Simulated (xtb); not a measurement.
The aim was a calculation of C$_{5}$H$_{4}$N (SMILES [c-]1ccncc1), charge -1, singlet, at a GFN2-xTB geometry with GFN2-xTB in xtb.

Input for xtb:
```
$ xtb mol.xyz --gfn 2 --chrg -1 --uhf 0 --iterations 3 --json

# file mol.xyz
10

N     -0.00257057     0.00016295     1.38395379
C      0.00286033    -0.00018132    -1.53995306
C      0.01440886     1.12439782     0.66353930
C     -0.01687418    -1.12424154     0.66374596
C     -0.01481043    -1.15986852    -0.71297161
C      0.01745938     1.15970060    -0.71318479
H      0.02606951     2.04296628     1.26508679
H     -0.03076978    -2.04266832     1.26546228
H     -0.02765064    -2.14691273    -1.19244289
H      0.03208109     2.14663188    -1.19283749
```

What the program printed (banner, timings and long lists left out):

```
          :  Broyden damping             0.4000000          :
          :  net charge                         -1          :
          :  unpaired electrons                  0          :
          ...................................................

 iter      E             dE          RMSdq      gap      omega  full diag
   1    -15.9391473 -0.159391E+02  0.566E+00    2.78       0.0  T
   2    -15.9776163 -0.384690E-01  0.412E+00    1.43       1.0  T
   3    -15.9877372 -0.101210E-01  0.190E+00    2.42       1.0  T

   *** convergence criteria cannot be satisfied within 3 iterations ***

         #    Occupation            Energy/Eh            Energy/eV
      -------------------------------------------------------------
         1        2.0000           -0.4210052             -11.4561
       ...           ...                  ...                  ...
         9        2.0000           -0.2645957              -7.2000
        10        2.0000           -0.2636458              -7.1742
        11        2.0000           -0.2038962              -5.5483
        12        2.0000           -0.1814851              -4.9385
        13        2.0000           -0.1768742              -4.8130
        14        2.0000           -0.1668530              -4.5403
ERROR STOP

Error termination. Backtrace:
        15        2.0000           -0.0975262              -2.6538 (HOMO)
        16                         -0.0086581              -0.2356 (LUMO)
        17                          0.0010187               0.0277
        18                          0.1225043               3.3335
        19                          0.3288877               8.9495
        20                          0.3302312               8.9860
       ...                                ...                  ...
        28                          0.8363644              22.7586
      -------------------------------------------------------------
                  HL-Gap            0.0888681 Eh            2.4182 eV
             Fermi-level           -0.0530921 Eh           -1.4447 eV

########################################################################
[ERROR] Program stopped due to fatal error
-3- Single point calculation terminated
-2- xtb_calculator_singlepoint: Electronic structure method terminated
-1- scf: Self consistent charge iterator did not converge
########################################################################

abnormal termination of xtb
```

Problem. Diagnose this run.

Solution. --iterations 3 is too few SCF cycles. The run doesn't converge: `-1- scf: Self consistent charge iterator did not converge`. Mend: leave the default.
```diff
-$ xtb mol.xyz --gfn 2 --chrg -1 --uhf 0 --iterations 3 --json
+$ xtb mol.xyz --gfn 2 --chrg -1 --uhf 0 --json
```
The mended run converges to -15.75652 Eh.
